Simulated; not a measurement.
`FC(F)([SiH3])Cl` + `C[SiH2][SiH](O)F` → `C[SiH2][SiH](F)[SiH3]` + `OC(F)(F)Cl`  (formal exchange of groups at the Si–C bond)

Program: an electronic-structure code. Geometries: PBE0-D4/def2-TZVP. ΔE: electronic, gas phase. CCSD(T)/CBS is the MP2 limit (def2-TZVPP, def2-QZVPP) plus CCSD(T) − MP2 in def2-TZVPP, frozen cores. DFT in def2-TZVPP. Each species was taken in one conformer, which may not be the lowest.

CCSD(T)/CBS gives +122.5 kJ/mol.

(1) Another level gave +97.9 kJ/mol. Which?
A. CCSD(T)/def2-TZVPP
B. MP2/def2-TZVPP
C. PBE-D4/def2-TZVPP
D. HF/def2-TZVPP

Largest T1 diagnostic among the species: 0.012.

Answers

(1) C. PBE-D4 97.9, CCSD(T)/def2-TZVPP 115.4, MP2/def2-TZVPP 126.1, HF/def2-TZVPP 119.4 kJ/mol.

CCSD(T)/CBS has its own doubt, a few kJ/mol and more with outer-core shells, so smaller differences from it don't rank the levels.

Wall times of runs on species here: PBE0-D4/def2-TZVP vibrational analysis (2 runs), 90 s to 4.6 min each. They ran on 2 to 4 threads of Arm Neoverse N1 or Arm Neoverse V1. Shared hosts; development build.
